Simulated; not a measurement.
Born–Oppenheimer molecular dynamics of Cl2FH3MgO (8 atoms, charge 0, multiplicity 1). It starts from a rough guess of a transition structure, not a stationary point.

These are results of UKS PBE/STO-3G, not measurements.

- ensemble: NVE (velocity Verlet)
- time step: 0.5 fs
- steps asked: 150
- starting velocities drawn for: 300 K
- seed: 767198

Frames 1 fs apart, positions in Å, forces in eV/Å.

Velocities at 55.0 fs (Å/ps):

```
Mg 5.42 2.21 16.99
Cl 12.98 -1.71 -7.97
Cl -5.24 0.48 -2.00
H -36.50 -6.37 23.71
F -1.15 -0.63 -8.93
H -29.34 30.68 10.42
O -17.89 -2.15 3.65
H -31.59 11.82 17.27
```

```xyz
8
Properties=species:S:1:pos:R:3:forces:R:3 time_fs=55.0 energy_less_start_eV=-1.300 T=1976
Mg 0.378 -1.125 -0.276 -3.91 -0.09 4.20
Cl 1.900 -0.089 -1.000 3.11 2.58 -1.31
Cl -0.644 -2.685 -1.087 -1.08 -1.53 -0.67
H -0.962 0.201 1.257 0.61 -0.29 -0.34
F -0.572 -0.695 1.612 0.80 0.09 -2.16
H 0.296 1.097 -0.578 0.02 -0.16 1.34
O -0.648 1.082 -0.068 3.41 -2.34 1.28
H -1.095 1.574 -0.760 -2.95 1.73 -2.33
8
Properties=species:S:1:pos:R:3:forces:R:3 time_fs=56.0 energy_less_start_eV=-1.493 T=2220
Mg 0.383 -1.123 -0.258 -3.70 -0.05 3.79
Cl 1.913 -0.090 -1.008 2.67 2.34 -1.11
Cl -0.649 -2.684 -1.089 -0.91 -1.26 -0.53
H -0.996 0.194 1.279 0.68 -0.24 -0.46
F -0.573 -0.696 1.602 0.77 -0.01 -1.94
H 0.268 1.127 -0.561 0.39 -0.17 1.01
O -0.665 1.079 -0.064 2.23 -1.56 0.50
H -1.140 1.593 -0.754 -2.12 0.95 -1.26
8
Properties=species:S:1:pos:R:3:forces:R:3 time_fs=57.0 energy_less_start_eV=-1.669 T=2446
Mg 0.386 -1.121 -0.239 -3.45 0.01 3.32
Cl 1.927 -0.091 -1.017 2.21 2.06 -0.88
Cl -0.655 -2.684 -1.091 -0.75 -1.00 -0.38
H -1.023 0.184 1.296 0.68 -0.10 -0.58
F -0.574 -0.696 1.592 0.79 -0.19 -1.68
H 0.242 1.155 -0.535 0.79 -0.03 0.51
O -0.680 1.075 -0.060 0.29 -0.33 -0.72
H -1.205 1.621 -0.758 -0.56 -0.42 0.41
8
Properties=species:S:1:pos:R:3:forces:R:3 time_fs=58.0 energy_less_start_eV=-1.726 T=2522
Mg 0.388 -1.119 -0.218 -3.16 0.09 2.82
Cl 1.942 -0.091 -1.025 1.73 1.77 -0.63
Cl -0.661 -2.685 -1.093 -0.58 -0.75 -0.24
H -1.043 0.173 1.308 0.63 0.11 -0.71
F -0.574 -0.697 1.580 0.84 -0.40 -1.41
H 0.225 1.183 -0.504 1.03 0.16 0.07
O -0.696 1.071 -0.056 -1.30 0.47 -1.42
H -1.275 1.646 -0.760 0.81 -1.44 1.52
8
Properties=species:S:1:pos:R:3:forces:R:3 time_fs=59.0 energy_less_start_eV=-1.756 T=2562
Mg 0.388 -1.117 -0.197 -2.85 0.17 2.28
Cl 1.957 -0.091 -1.034 1.26 1.49 -0.37
Cl -0.667 -2.685 -1.096 -0.43 -0.51 -0.10
H -1.058 0.163 1.314 0.56 0.32 -0.83
F -0.573 -0.698 1.568 0.89 -0.61 -1.14
H 0.217 1.213 -0.472 0.87 0.30 -0.16
O -0.712 1.067 -0.053 -1.96 0.72 -1.58
H -1.338 1.657 -0.747 1.65 -1.88 1.90
8
Properties=species:S:1:pos:R:3:forces:R:3 time_fs=60.0 energy_less_start_eV=-1.847 T=2679
Mg 0.388 -1.114 -0.174 -2.53 0.23 1.73
Cl 1.973 -0.090 -1.043 0.80 1.23 -0.11
Cl -0.673 -2.686 -1.098 -0.27 -0.29 0.04
H -1.067 0.156 1.311 0.53 0.47 -0.93
F -0.573 -0.699 1.556 0.89 -0.73 -0.89
H 0.217 1.245 -0.442 0.28 0.31 -0.14
O -0.729 1.064 -0.051 -1.63 0.56 -1.38
H -1.386 1.650 -0.716 1.93 -1.79 1.69
8
Properties=species:S:1:pos:R:3:forces:R:3 time_fs=61.0 energy_less_start_eV=-1.984 T=2853
Mg 0.386 -1.112 -0.151 -2.18 0.26 1.16
Cl 1.988 -0.089 -1.052 0.35 0.99 0.14
Cl -0.679 -2.687 -1.101 -0.13 -0.08 0.16
H -1.071 0.153 1.300 0.57 0.52 -0.99
F -0.572 -0.701 1.543 0.80 -0.72 -0.65
H 0.220 1.280 -0.413 -0.52 0.19 -0.03
O -0.748 1.061 -0.050 -0.47 0.01 -0.75
H -1.416 1.627 -0.669 1.57 -1.17 0.96
8
Properties=species:S:1:pos:R:3:forces:R:3 time_fs=62.0 energy_less_start_eV=-2.069 T=2960
Mg 0.384 -1.109 -0.127 -1.81 0.25 0.56
Cl 2.004 -0.088 -1.061 -0.06 0.77 0.39
Cl -0.685 -2.688 -1.103 0.00 0.11 0.28
H -1.069 0.156 1.278 0.68 0.45 -1.02
F -0.570 -0.703 1.529 0.62 -0.56 -0.42
H 0.217 1.317 -0.384 -1.22 0.00 0.07
O -0.766 1.058 -0.049 1.36 -1.01 0.42
H -1.431 1.592 -0.614 0.43 0.00 -0.29
8
Properties=species:S:1:pos:R:3:forces:R:3 time_fs=63.0 energy_less_start_eV=-2.031 T=2914
Mg 0.380 -1.107 -0.103 -1.39 0.17 -0.07
Cl 2.020 -0.086 -1.070 -0.45 0.56 0.62
Cl -0.692 -2.688 -1.105 0.12 0.29 0.40
H -1.061 0.163 1.248 0.81 0.30 -0.99
F -0.568 -0.705 1.516 0.37 -0.31 -0.19
H 0.204 1.354 -0.355 -1.60 -0.16 0.10
O -0.784 1.055 -0.048 3.41 -2.31 1.84
H -1.442 1.558 -0.562 -1.28 1.44 -1.72
8
Properties=species:S:1:pos:R:3:forces:R:3 time_fs=64.0 energy_less_start_eV=-1.990 T=2865
Mg 0.377 -1.104 -0.079 -0.92 0.02 -0.74
Cl 2.036 -0.085 -1.079 -0.78 0.36 0.84
Cl -0.698 -2.689 -1.108 0.23 0.46 0.51
H -1.046 0.172 1.208 0.90 0.12 -0.88
F -0.566 -0.707 1.502 0.09 0.01 0.04
H 0.175 1.390 -0.324 -1.51 -0.19 0.03
O -0.799 1.050 -0.046 4.26 -2.96 2.53
H -1.465 1.537 -0.525 -2.27 2.19 -2.33
8
Properties=species:S:1:pos:R:3:forces:R:3 time_fs=65.0 energy_less_start_eV=-2.074 T=2969
Mg 0.373 -1.101 -0.055 -0.39 -0.20 -1.46
Cl 2.051 -0.083 -1.087 -1.07 0.15 1.03
Cl -0.704 -2.689 -1.110 0.33 0.61 0.61
H -1.022 0.183 1.159 0.89 -0.06 -0.65
F -0.564 -0.710 1.488 -0.19 0.34 0.30
H 0.132 1.423 -0.294 -0.90 0.00 -0.12
O -0.813 1.043 -0.042 2.75 -2.35 1.85
H -1.508 1.536 -0.510 -1.42 1.50 -1.55
8
Properties=species:S:1:pos:R:3:forces:R:3 time_fs=66.0 energy_less_start_eV=-2.108 T=3011
Mg 0.368 -1.099 -0.032 0.17 -0.48 -2.23
Cl 2.067 -0.081 -1.095 -1.31 -0.03 1.20
Cl -0.710 -2.690 -1.111 0.42 0.75 0.70
H -0.989 0.193 1.104 0.76 -0.21 -0.29
F -0.562 -0.712 1.475 -0.44 0.65 0.58
H 0.081 1.457 -0.264 0.07 0.37 -0.29
O -0.824 1.035 -0.037 -0.01 -1.19 0.53
H -1.565 1.550 -0.509 0.34 0.14 -0.20
```

Of the whole run (75 fs, mean temperature of the second half 2264 K): The conserved energy stayed within 0.8 meV per atom of its start (net change -0.57 meV per atom), so the integration is sound. The system heated up, since it started high on the potential surface and ran downhill. A run of 0.075 ps of so small a system gives no equilibrium averages. The orbitals stay closed-shell, which can raise the energy where a bond breaks towards radicals; this wasn't checked here. Limits of this set-up: minimal basis.

The run took 23 min on 1 CPU thread of a shared host.
